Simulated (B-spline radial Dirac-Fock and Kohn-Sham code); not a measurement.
## Cf⁺: eigenvalues, ΔSCF and the reference

System: the Cf⁺ ion, [Rn] 5f10 7s1.

The density-functional columns are spherical, spin-unpolarised Dirac-Kohn-Sham results without Breit or QED terms: −ε is minus the orbital energy of the initial state and ΔSCF the difference of two total energies. The reference in the last column comes from multi-electron Dirac-Fock with separately optimised hole states, Breit and Lamb-shift corrections added in first order. All numbers are from a radial atomic solver, in eV; a selection of levels is shown. The Kohn-Sham columns are given as differences from the reference. For the 1s level of heavy atoms much of the gap between ΔSCF and the reference is the Breit and QED part, -921.6 eV here; for other levels the error of the functional can be larger.

| level | PBE −ε − DF | PBE ΔSCF − DF | LDA −ε − DF | LDA ΔSCF − DF | Dirac-Fock |
| --- | --- | --- | --- | --- | --- |
| K | +166.7 | +1026.4 | +70.0 | +926.0 | 134946.7 |
| L1 | -165.9 | -1.5 | -182.3 | -17.6 | 26030.9 |
| L2 | -87.4 | +131.8 | -95.9 | +123.4 | 25119.2 |
| L3 | -151.0 | +10.5 | -154.0 | +7.7 | 19917.0 |
| M1 | -116.6 | -68.6 | -121.0 | -72.8 | 6779.7 |
| M2 | -91.1 | -38.3 | -93.1 | -40.1 | 6365.6 |
| M3 | -96.2 | -52.7 | -96.7 | -53.1 | 5137.4 |
| M4 | -71.4 | -17.8 | -71.1 | -17.5 | 4497.4 |
| M5 | -75.2 | -24.6 | -74.9 | -24.2 | 4260.6 |
| N1 | -69.7 | -49.7 | -71.7 | -51.6 | 1832.2 |
| N2 | -59.0 | -38.7 | -60.0 | -39.6 | 1641.3 |
| N3 | -57.6 | -39.8 | -58.4 | -40.6 | 1308.2 |
| N4 | -42.8 | -24.7 | -42.8 | -24.7 | 1007.3 |
| N5 | -42.5 | -25.0 | -42.6 | -25.0 | 947.5 |
| N6 | -21.3 | -2.7 | -20.8 | -2.2 | 549.5 |
| N7 | -21.8 | -3.5 | -21.3 | -2.9 | 533.7 |
| O1 | -27.2 | -17.6 | -26.9 | -17.3 | 433.0 |
| O2 | -21.6 | -12.2 | -21.0 | -11.6 | 353.8 |
| O3 | -22.7 | -14.2 | -22.8 | -14.2 | 270.7 |
| O4 | -12.6 | -4.5 | -12.5 | -4.4 | 152.6 |
| O5 | -12.6 | -4.7 | -12.6 | -4.6 | 140.1 |
| O6,7 | -3.2 | +3.3 | -3.0 | +3.5 | 13.78 |
| P2 | -4.9 | +1.1 | -4.5 | +1.5 | 45.67 |
| P3 | -4.3 | +1.1 | -4.0 | +1.4 | 32.16 |
| Q1 | -1.9 | +1.1 | -1.6 | +1.3 | 11.24 |

For the outermost level NIST gives 12 ± 0.4 eV (semi-empirical); the differences from it are PBE −ε -2.65, PBE ΔSCF +0.32, LDA −ε -2.35, LDA ΔSCF +0.58, Dirac-Fock -0.76 eV.

Values without a named source are computed, but for edge energies of neutral atoms, which are taken from tables.
